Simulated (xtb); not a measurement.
H₉Si₄, charge +1, singlet, from a rough starting geometry (a state made from the parent by changing its charge); GFN2-xTB (xtb 6.7.1).

The xtb input:
```
$ xtb mol.xyz --gfn 2 --chrg 1 --opt vtight --json

# file mol.xyz
13

Si     2.91604766     1.23479099     0.41456294
Si     0.71868606     0.92483531    -0.40286225
Si    -0.42019829    -1.04389193     0.18845984
Si    -2.74514376    -0.90170323    -0.20635141
H      3.87415218     0.17900215     0.62673414
H      3.76830179     2.42856969     0.84348261
H      0.18177204     2.16845917     0.13953951
H      0.99612917     1.18340366    -1.85444546
H      0.29749389    -2.07911415    -0.58846920
H     -0.05551453    -1.21581693     1.67483058
H     -3.44011157    -0.92656487     1.09564756
H     -3.01469175     0.31809801    -0.94634376
H     -3.19030898    -2.11442216    -0.95571071
```

It wrote (shortened):

```
   ID    Z sym.   atoms
    1   14 Si     1-4
    2    1 H      5-13

           -------------------------------------------------
          |                Calculation Setup                |
           -------------------------------------------------

           -------------------------------------------------
          |                 G F N 2 - x T B                 |
           -------------------------------------------------

          ...................................................
          :                      SETUP                      :
          :.................................................:
          :  # basis functions                  49          :
          :  # atomic orbitals                  45          :
          :  # shells                           21          :
          :  # electrons                        24          :
          :  max. iterations                   250          :
          :  Hamiltonian                  GFN2-xTB          :
          :  restarted?                      false          :
          :  GBSA solvation                  false          :
          :  PC potential                    false          :
          :  electronic temp.          300.0000000     K    :
          :  accuracy                    1.0000000          :
          :  -> integral cutoff          0.2500000E+02      :
          :  -> integral neglect         0.1000000E-07      :
          :  -> SCF convergence          0.1000000E-05 Eh   :
          :  -> wf. convergence          0.1000000E-03 e    :
          :  Broyden damping             0.4000000          :
          :  net charge                          1          :
          :  unpaired electrons                  0          :
          ...................................................

 iter      E             dE          RMSdq      gap      omega  full diag
   1    -11.0021766 -0.110022E+02  0.992E+00    2.14       0.0  T
   2    -11.1258188 -0.123642E+00  0.789E+00    1.05       1.0  T
   3    -11.1296090 -0.379012E-02  0.371E+00    1.16       1.0  T
   4    -11.1287962  0.812732E-03  0.124E+00    0.97       1.0  T
   5    -11.1310394 -0.224316E-02  0.302E-01    1.29       1.0  T
   6    -11.1310649 -0.254856E-04  0.257E-01    1.22       1.0  T
   7    -11.1311825 -0.117664E-03  0.639E-02    1.30       1.0  T
   8    -11.1311892 -0.667065E-05  0.339E-02    1.29       1.0  T
   9    -11.1311896 -0.378744E-06  0.145E-02    1.29       1.9  T
  10    -11.1311899 -0.294593E-06  0.553E-03    1.29       5.0  T
  11    -11.1311899 -0.456027E-07  0.181E-03    1.29      15.3  T
  12    -11.1311899 -0.318646E-08  0.105E-03    1.29      26.5  T
  13    -11.1311899 -0.415192E-08  0.455E-04    1.29      61.0  T
  14    -11.1311899 -0.864340E-10  0.216E-04    1.29     128.2  T

   *** convergence criteria satisfied after 14 iterations ***

         :::::::::::::::::::::::::::::::::::::::::::::::::::::
         ::                     SUMMARY                     ::
         :::::::::::::::::::::::::::::::::::::::::::::::::::::
         :: total energy             -11.044610831282 Eh    ::
         :: gradient norm              0.043438048369 Eh/a0 ::
         :: HOMO-LUMO gap              1.291765529365 eV    ::
         ::.................................................::
         :: SCC energy               -11.131185224017 Eh    ::
         :: -> isotropic ES            0.109858190960 Eh    ::
         :: -> anisotropic ES         -0.015786462861 Eh    ::
         :: -> anisotropic XC         -0.009236721126 Eh    ::
         :: -> dispersion             -0.008791626870 Eh    ::
         :: repulsion energy           0.086574392735 Eh    ::
         :: add. restraining           0.000000000000 Eh    ::
         :: total charge               1.000000000000 e     ::
         :::::::::::::::::::::::::::::::::::::::::::::::::::::

      -----------------------------------------------------------
     |                   =====================                   |
     |                        A N C O P T                        |
     |                   =====================                   |
     |               Approximate Normal Coordinate               |
     |                Rational Function Optimizer                |
      -----------------------------------------------------------
      -----------------------------------------------------------
     |                   =====================                   |
     |                        A N C O P T                        |
     |                   =====================                   |
     |               Approximate Normal Coordinate               |
     |                Rational Function Optimizer                |
      -----------------------------------------------------------

          ...................................................
          :                      SETUP                      :
          :.................................................:
          :   optimization level         verytight          :
          :   max. optcycles                   260          :
          :   ANC micro-cycles                  20          :
          :   degrees of freedom                33          :
          :.................................................:
          :   RF solver                   davidson          :
          :   write xtbopt.log                true          :
          :   linear?                        false          :
          :   energy convergence         0.1000000E-06 Eh   :
          :   grad. convergence          0.2000000E-03 Eh/α :
          :   maxmium RF displ.          1.0000000          :
          :   Hlow (freq-cutoff)         0.1000000E-01      :
          :   Hmax (freq-cutoff)         5.0000000          :
          :   S6 in model hess.         20.0000000          :
          ...................................................

generating ANC from exact Hessian ...
Using Lindh-Hessian (1995)
[...]
 * total energy  :   -11.0494748 Eh     change       -0.1916546E-05 Eh
 * total energy  :   -11.0494758 Eh     change       -0.9304977E-06 Eh
 * total energy  :   -11.0494763 Eh     change       -0.5285922E-06 Eh
 * total energy  :   -11.0494766 Eh     change       -0.2782124E-06 Eh
 * total energy  :   -11.0494768 Eh     change       -0.2009380E-06 Eh
 * total energy  :   -11.0494770 Eh     change       -0.2697686E-06 Eh
 * total energy  :   -11.0494777 Eh     change       -0.6866923E-06 Eh
 * total energy  :   -11.0494789 Eh     change       -0.1138353E-05 Eh
 * total energy  :   -11.0494796 Eh     change       -0.7626705E-06 Eh
 * total energy  :   -11.0494807 Eh     change       -0.1029903E-05 Eh
 * total energy  :   -11.0494822 Eh     change       -0.1564401E-05 Eh
 * total energy  :   -11.0494823 Eh     change       -0.5069479E-07 Eh
   *** GEOMETRY OPTIMIZATION CONVERGED AFTER 94 ITERATIONS ***
         :: total energy             -11.049482265677 Eh    ::
[...]
         :: SCC energy               -11.144307521769 Eh    ::
         :: -> isotropic ES            0.109915738897 Eh    ::
         :: -> anisotropic ES         -0.015608415483 Eh    ::
         :: -> anisotropic XC         -0.006971686474 Eh    ::
         :: -> dispersion             -0.008745622053 Eh    ::
         :: repulsion energy           0.094825256092 Eh    ::
         :: add. restraining           0.000000000000 Eh    ::
         :: total charge               1.000000000000 e     ::
         :::::::::::::::::::::::::::::::::::::::::::::::::::::

           -------------------------------------------------
          |                Property Printout                |
           -------------------------------------------------

    * Orbital Energies and Occupations

         #    Occupation            Energy/Eh            Energy/eV
      -------------------------------------------------------------
         1        2.0000           -0.9441751             -25.6923
         2        2.0000           -0.8860949             -24.1119
         3        2.0000           -0.8134276             -22.1345
         4        2.0000           -0.7544468             -20.5295
         5        2.0000           -0.5994109             -16.3108
         6        2.0000           -0.5769235             -15.6989
         7        2.0000           -0.5646554             -15.3651
         8        2.0000           -0.5582062             -15.1896
         9        2.0000           -0.5542206             -15.0811
        10        2.0000           -0.5528649             -15.0442
        11        2.0000           -0.5265142             -14.3272
        12        2.0000           -0.5046981             -13.7335 (HOMO)
        13                         -0.4536371             -12.3441 (LUMO)
        14                         -0.3924355             -10.6787
        15                         -0.3816773             -10.3860
        16                         -0.3514557              -9.5636
        17                         -0.3476719              -9.4606
        18                         -0.3317181              -9.0265
        19                         -0.3266672              -8.8891
        20                         -0.3251939              -8.8490
        21                         -0.3170318              -8.6269
        22                         -0.2940626              -8.0019
        23                         -0.2897115              -7.8835
       ...                                ...                  ...
        45                          0.7470077              20.3271
      -------------------------------------------------------------
                  HL-Gap            0.0510610 Eh            1.3894 eV
             Fermi-level           -0.4791676 Eh          -13.0388 eV

     #   Z          covCN         q      C6AA      α(0)
     1  14 Si       2.765     0.464   176.134    29.142
     2  14 Si       3.675     0.335   101.491    19.303
     3  14 Si       3.678     0.333   101.518    19.305
     4  14 Si       3.688     0.399    99.754    19.132
     5   1 H        0.917     0.019     2.744     2.591
     6   1 H        0.917     0.020     2.730     2.584
     7   1 H        0.914    -0.062     4.394     3.279
     8   1 H        0.914    -0.062     4.405     3.283
     9   1 H        0.915    -0.101     5.586     3.697
    10   1 H        0.916    -0.101     5.584     3.696
    11   1 H        0.919    -0.087     5.115     3.537
    12   1 H        0.918    -0.088     5.163     3.554
    13   1 H        0.919    -0.072     4.678     3.383

 Mol. C6AA /au·bohr⁶  :       3837.226878
 Mol. C8AA /au·bohr⁸  :     185829.269150
 Mol. α(0) /au        :        116.485412

Wiberg/Mayer (AO) data.
largest (>0.10) Wiberg bond orders for each atom

 ---------------------------------------------------------------------------
     #   Z sym  total        # sym  WBO       # sym  WBO       # sym  WBO
 ---------------------------------------------------------------------------
     1  14 Si   3.046 --     2 Si   0.954     5 H    0.919     6 H    0.919
                             3 Si   0.108
     2  14 Si   3.655 --     1 Si   0.954     7 H    0.860     8 H    0.860
                             3 Si   0.765
     3  14 Si   3.629 --    10 H    0.890     9 H    0.890     4 Si   0.807
                             2 Si   0.765     1 Si   0.108
     4  14 Si   3.619 --    12 H    0.894    11 H    0.894    13 H    0.893
                             3 Si   0.807
     5   1 H    0.999 --     1 Si   0.919
     6   1 H    0.999 --     1 Si   0.919
     7   1 H    0.996 --     2 Si   0.860
     8   1 H    0.996 --     2 Si   0.860
     9   1 H    0.990 --     3 Si   0.890
    10   1 H    0.990 --     3 Si   0.890
    11   1 H    0.992 --     4 Si   0.894
    12   1 H    0.992 --     4 Si   0.894
    13   1 H    0.992 --     4 Si   0.893
 ---------------------------------------------------------------------------

Topologies differ in total number of bonds
Writing topology from bond orders to xtbtopo.mol

molecular dipole:
                 x           y           z       tot (Debye)
 q only:        2.224       1.080       0.107
   full:        1.589       0.690       0.112       4.412
molecular quadrupole (traceless):
                xx          xy          yy          xz          yz          zz
 q only:       18.406      14.768      -5.805       1.401       0.783     -12.601
  q+dip:       20.623      16.047      -7.588       1.423       1.751     -13.035
   full:       17.777      15.423      -4.909       1.087       0.437     -12.868

optimized geometry written to: xtbopt.xyz

           -------------------------------------------------
          | TOTAL ENERGY              -11.049482265677 Eh   |
          | GRADIENT NORM               0.000195718796 Eh/α |
          | HOMO-LUMO GAP               1.389440351191 eV   |
           -------------------------------------------------
```
